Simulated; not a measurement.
Two isomers of CH9GeNSi: A = `[SiH3]N[CH2][GeH3]`, B = `C[N]([SiH3])[GeH3]`.

Calculated with an electronic-structure code (gas phase, PBE0-D4/def2-TZVP geometries, no zero-point term in ΔE). CCSD(T)/CBS is the MP2 limit (def2-TZVPP, def2-QZVPP) plus CCSD(T) − MP2 in def2-TZVPP, frozen cores. DFT in def2-TZVPP. For Ge outer-core shells are correlated without core-valence functions, which leaves a few kJ/mol of doubt a bond. Scalar relativity is left out up to krypton. One conformer a species, not always the lowest.

Task: Which is lower in electronic energy at CCSD(T)/CBS, and by how much? (Best estimate.)

Result: Computed: B, by 31.0 kJ/mol.

Task: Give E(B) − E(A) in kJ/mol with LDA (SPW92), CCSD/def2-TZVPP, r2SCAN-D4, ωB97M-V, BLYP-D4, HF/def2-TZVPP, B2PLYP. (Best estimate.)

Result: the program gave: LDA (SPW92) -22.3, CCSD/def2-TZVPP -32.7, r2SCAN-D4 -28.5, ωB97M-V -29.4, BLYP-D4 -28.1, HF/def2-TZVPP -35.3, B2PLYP -30.1. None reverses the order clearly.

Task: Does the order hold for the free energy at 298.15 K (harmonic terms from PBE0-D4)? (Estimate.)

Result: Computed: Yes: G(B) − G(A) = -29.9 kJ/mol, for one conformer each. Modes under 60 cm⁻¹, often nearly free rotors, make the harmonic entropy too high.

Largest T1 diagnostic: 0.011.

At CCSD(T), def2-SVP lies −7.0 kJ/mol from the extrapolated value and def2-TZVPP −2.3 kJ/mol. The D4 term adds −4.4 kJ/mol with B3LYP and −2.3 kJ/mol with PBE0; it sums over pairs of atoms, weighted by their polarisabilities, and B3LYP, whose exchange is more repulsive, gets the larger term.

B3LYP here is the variant with VWN-RPA as its local correlation; programs differ in this.

Wall-clock times of runs on species here (13 atoms): BLYP-D4/def2-TZVPP single point (2 runs), 2.1 to 10 s each; B97M-V/def2-TZVPP single point (2 runs), 6.5 to 23 s each; MP2/def2-QZVPP single point (2 runs), 38 to 84 s each; CCSD(T)/def2-TZVPP single point (2 runs), 5.3 to 8.2 min each. They ran on 4 threads of AMD EPYC or Arm Neoverse V1 (where recorded). Some hosts were shared, so the times are rough. The program was a development build.
